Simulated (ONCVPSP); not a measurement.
caesium (Cs): ONCV pseudisation with PBE, scalar-relativistic reference atom.

The input file (ONCVPSP 4.0.1):

```
# ATOM AND REFERENCE CONFIGURATION
# atsym  z   nc   nv     iexc    psfile
  Cs 55.00   11    1        4      upf
#
#   n    l    f
    1    0    2.00
    2    0    2.00
    2    1    6.00
    3    0    2.00
    3    1    6.00
    3    2   10.00
    4    0    2.00
    4    1    6.00
    4    2   10.00
    5    0    2.00
    5    1    6.00
    6    0    1.00
#
# PSEUDOPOTENTIAL AND OPTIMIZATION
# lmax
    2
#
#   l,   rc,      ep,       ncon, nbas, qcut
    0    3.50    0.00    4    7    2.20
    1    2.85    0.18    3    8    3.20
    2    2.65    0.23    3    6    4.20
#
# LOCAL POTENTIAL
# lloc, lpopt,  rc(5),   dvloc0
    4    1    2.20    4.00
#
# VANDERBILT-KLEINMAN-BYLANDER PROJECTORs
# l, nproj, debl
    0    2    3.70
    1    1    0.70
    2    2    1.90
#
# MODEL CORE CHARGE
# icmod, fcfact, rcfact
    0    0.00    0.00
#
# LOG DERIVATIVE ANALYSIS
# epsh1, epsh2, depsh
   -2.00    5.00    0.02
#
# OUTPUT GRID
# rlmax, drl
    6.00    0.01
#
# TEST CONFIGURATIONS
# ncnf
    2
# nvcnf
#   n    l    f
    1
    6    0    0.50
#
    2
    6    0    0.00
    6    1    1.00
#
```

Command:

```bash
oncvpsp.x < Cs.dat > Cs.out
```

Resulting log (shortened: citation, most of the input echo, consistency checks and plot data are left out):

```
ONCVPSP  (Optimized Norm-Conservinng Vanderbilt PSeudopotential)
scalar-relativistic version 4.0.1

#   n    l    f        energy (Ha)
    1    0    2.00    -1.3156316E+03
    2    0    2.00    -2.0636953E+02
    2    1    6.00    -1.8511681E+02
    3    0    2.00    -4.2903086E+01
    3    1    6.00    -3.6064756E+01
    3    2   10.00    -2.6030661E+01
    4    0    2.00    -8.0956195E+00
    4    1    6.00    -5.9097140E+00
    4    2   10.00    -2.7285956E+00
    5    0    2.00    -9.8238832E-01
    5    1    6.00    -4.9678609E-01
    6    0    1.00    -7.6670109E-02

Reference configufation results
  iterations    27
  all-electron total energy (Ha)   -7.78693031D+03

Begin loop to  construct optimized pseudo wave functions
and semi-local pseudopoentials for all angular momenta

   Wellstate for l =  0  n = 10
     eigenvalue =   3.6233
     asymptotic potential =   4.1233
     half-point radius =  5.9737

Calculating optimized projector #   1

 for l=   0

    Fraction of norm inside rc  0.117818
    Optimizing pswf for qcut=   2.20 a_B^-1,  ecut=   2.42 Ha

optimize: ERROR ps0norm > uunorm, code will stop
```

The run stopped because the continuity conditions at rc already need more norm inside rc than the all-electron wave has, so norm conservation cannot be met.

The run took about 0.66 s on one core of a shared server CPU.
